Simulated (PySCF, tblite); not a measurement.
C5H9FSe (charge +1 and doublet state).
Numbering: `[CH3:1][C@@H:2]1[CH2:3][Se+:4][C@@:5]1([CH3:6])[F:7]` (hydrogens: H8, H9, H10 on C1; H11 on C2; H12, H13 on C3; H14, H15, H16 on C6)

Cartesian coordinates in Å at the GFN2-xTB level; atoms count from 1:
```xyz
16
C5H9FSe angstrom
C     -0.7523    1.4451    0.0553
C     -0.7520   -0.0094   -0.3747
C     -1.2665   -1.0032    0.6716
Se     0.0311   -2.4145    0.2771
C      0.6318   -0.6484   -0.6401
C      1.8482   -0.0640    0.0167
F      0.8574   -0.9156   -1.9349
H     -1.7768    1.7675    0.2289
H     -0.1891    1.6006    0.9712
H     -0.3356    2.0745   -0.7265
H     -1.3315   -0.1056   -1.2993
H     -1.1421   -0.6543    1.7002
H     -2.2994   -1.3365    0.5543
H      2.0375    0.9181   -0.4192
H      2.7170   -0.6904   -0.1820
H      1.7147    0.0450    1.0900
```

Jobs on this species (16 atoms, 81 electrons) with PySCF (density fitting) and tblite. Hardware of each: one thread, Arm Neoverse N1 (aarch64), no GPU, on a shared host. The host was shared with other jobs, so the times are rough.

```json
{"level and settings": "GFN2-xTB", "work": "Hessian by finite differences", "basis functions": "–", "SCF cycles": "–", "wall time": "–"}
{"level and settings": "UKS B3LYP, def2-TZVP with a decontracted core on Se, pcH-1 on C F H, non-relativistic, mean-field spin-orbit, GIAO", "work": "unrestricted SCF, g, hyperfine, density and orbital grids written", "basis functions": "326", "SCF cycles": "?", "wall time": "?"}
{"level and settings": "GFN2-xTB", "work": "L-BFGS relaxation", "basis functions": "–", "SCF cycles": "–", "wall time": "–"}
```

Task: Fill in the missing figures.

Result: 
- UKS B3LYP, def2-TZVP with a decontracted core on Se, pcH-1 on C F H, non-relativistic, mean-field spin-orbit, GIAO; unrestricted SCF, g, hyperfine, density and orbital grids written: 5.7 min, 15 SCF cycles
